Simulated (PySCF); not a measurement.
Al(H)2(F)(OH2) (AlFH4O), SMILES O.[F][AlH2] (of its parts, which are bonded in the computed structure), neutral, multiplicity 1.

Geometry: PBE0-D3(BJ)/def2-TZVP.

Computed with C-PCM-B3LYP/def2-SVP (PySCF).

The values are the electrostatic part of the solvation free energy, E(continuum) − E(gas) at the gas-phase geometry, in a cavity of scaled van der Waals radii (PySCF's table); cavitation and dispersion terms are not included. A continuum can't describe solvent molecules that bind to the metal. In vacuum the orbital gap is 7.05 eV. The dipole moment in vacuum is 4.52 D.

Computed values in water (ε = 78.36), benzene (ε = 2.27), 1-octanol (ε = 9.86):
```tsv
solvent	ε	ΔG(elec) (kcal/mol)	dipole (D)	gap (eV)
water	78.36	-13.9	5.26	8.25
benzene	2.27	-7.5	4.91	7.80
1-octanol	9.86	-12.5	5.18	8.18
```
